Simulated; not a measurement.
Total energies of C5H5In (`C#[C][In]([CH3])[C]#C`).

```xyz
11

C     1.059   -1.384    2.759
C     0.672   -0.868    1.736
In   -0.055   -0.001   -0.024
C    -2.053   -0.313   -0.696
C     1.319    1.182   -1.068
C     2.086    1.872   -1.698
H     1.410   -1.835    3.660
H    -2.176   -1.356   -0.993
H    -2.280    0.330   -1.545
H    -2.752   -0.108    0.115
H     2.770    2.479   -2.246
```

The species carries charge 0 and has multiplicity 1. Correlated methods include outer-core shells of In, which these sets cover unevenly. In takes the def2 core potential. All single points use the PBE0-D4/def2-TZVP geometry. Basis def2-TZVPP.

RPA on PBE orbitals: Hartree–Fock energy of these orbitals -381.34430 Eh, correlation -1.64243 Eh (frozen core).

```tsv
functional	energy without D4 (Eh)	D4 term (kJ/mol)
LDA (SPW92)	-381.46366	–
PBE	-383.34070	-21.5
revPBE	-383.60069	-57.2
BLYP	-383.48464	-45.5
r2SCAN	-383.55203	-5.5
B97M-V	-383.61059	–
PBE0	-383.35582	-18.5
B3LYP	-383.67971	-34.8
r2SCANh	-383.52805	-5.9
r2SCAN0	-383.49354	-6.6
HSE06 (plane-wave form)	-383.34305	-17.5
BHLYP	-383.40351	-30.0
CAM-B3LYP	-383.47006	-19.2
LC-ωPBE	-383.47917	–
ωB97X-V	-383.52523	–
ωB97M-V	-383.47545	–
B2PLYP	-383.22504	–
PBE-QIDH	-383.12376	–
```

B3LYP takes the VWN-RPA correlation (the form of Gaussian; ORCA's B3LYP/G). HSE06 is the plane-wave form, built on full-range PBE exchange. The double hybrids freeze the cores in their second-order part.

LC-ωPBE has ω = 0.4 bohr⁻¹.

Wall-clock times of runs on this molecule (11 atoms): LC-wPBE/def2-TZVPP single point, 3.5 s; PBE0-D4/def2-TZVPP single point, 3.9 s; B97M-V/def2-TZVPP single point, 8 s; wB97M-V/def2-TZVPP single point, 12 s; PBE0-D4/def2-TZVP relaxation, 24 s; PBE0-D4/def2-TZVP vibrational analysis, 3.2 min. They ran on 4 threads of AMD EPYC 7B13. The hosts were shared, and the program was a development build.
